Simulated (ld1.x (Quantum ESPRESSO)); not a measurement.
## What one change does to a pseudopotential (Fm, TM)

- Element: Fm
- Generator: ld1.x (Quantum ESPRESSO) 7.5
- Type: norm-conserving Troullier–Martins (Kleinman–Bylander form)
- Functional: PBE
- Relativity: scalar-relativistic
- Frozen core: [Xe] 4f14 5d10 5f11
- Valence charge: 11
- Reference configuration: 6s2 6p6 6d0 7s0 7p0 (charge +3)
- Partial waves: 6s (bound): rc 1.45 bohr; 6p (bound): rc 2.75 bohr; 6d (bound, empty): rc 2.65 bohr
- Local potential: all-electron potential smoothed inside 1.95 bohr (lloc = -1)
- Core correction: Bessel-smoothed model core, default radius (core density twice the valence density)

All-electron outer shells of the reference configuration (PBE, scalar-relativistic, ld1.x):

```tsv
shell	level (eV)	outermost node (bohr)	outermost maximum (bohr)
6s	-89.55	0.66	1.13
6p	-53.06	0.76	1.38
5f	-34.84	0.37	0.81
7s	-24.59	1.46	2.67
6d	-23.52	0.90	1.93
7p	-17.14	1.84	3.43
```

Change: local potential all-electron potential smoothed inside 2.75 bohr (lloc = -1).

Cutoffs: the cutoffs (Ry, on a coarse ladder) from which the occupation-weighted sum of valence levels, in a spherical-Bessel basis at the reference potential, stays within 10 and 1 mRy of its value at 400 Ry; they do not see the model core or the augmentation charge, which bear on the density cutoff. Errors are all-electron minus pseudo energies relative to the spin-unpolarised reference configuration.

**Question.** How do hardness, ghosts and transferability respond?

**Answer.** The potential gets neither clearly harder nor softer (70 Ry and 120 Ry → 70 Ry and 120 Ry); of the 7 tests that both files solve, the error grows in 0 and shrinks in 6 by more than 15 % and 0.3 meV (median size 415.6 → 67.5 meV); the range in which the d phases agree widens (upper end 0.6 → at the end of the scan); neither file shows a bound ghost.

| quantity | base | changed |
| --- | --- | --- |
| cutoff, loose | 70 Ry | 70 Ry |
| cutoff, tight | 120 Ry | 120 Ry |
| loose cutoff by channel (10 mRy a level) | s 60 Ry, p 12 Ry | s 70 Ry, p 12 Ry |
| bound ghosts | none | none |
| error for 6s2 6p6 6d1 7s2 7p0, meV [ΔE -40.16 eV] | -606 | +61 |
| error for 6s2 6p6 6d1 7s1 7p0, meV [ΔE -32.55 eV] | -404 | +67 |
| error for 6s2 6p6 6d1 7s0 7p0, meV [ΔE -18.96 eV] | -62 | -66 |
| error for 6s2 6p6 6d1 7s1 7p1, meV [ΔE -36.22 eV] | -316 | +31 |
| error for 6s2 6p5 6d1 7s2 7p0, meV [ΔE -7.10 eV] | -896 | +679 |
| error for 6s1 6p6 6d1 7s2 7p0, meV [ΔE 29.76 eV] | -1048 | +817 |
| error for 6s2 6p6 6d2 7s1 7p0, meV [ΔE -36.85 eV] | -416 | -101 |
| s: phases at 3.01 bohr within 0.05 rad from the reference energy up to (Ry; the scan ends near 5) | n/a | n/a |
| p: phases at 3.01 bohr within 0.05 rad from the reference energy up to (Ry; the scan ends near 5) | -1.5 | -0.9 |
| d: phases at 3.01 bohr within 0.05 rad from the reference energy up to (Ry; the scan ends near 5) | 0.6 | to the end of the scan |

Run times: of two timed runs behind this, the shorter needed 2.8 s of wall time and the longer 2.9 s, on one thread (processor not recorded).
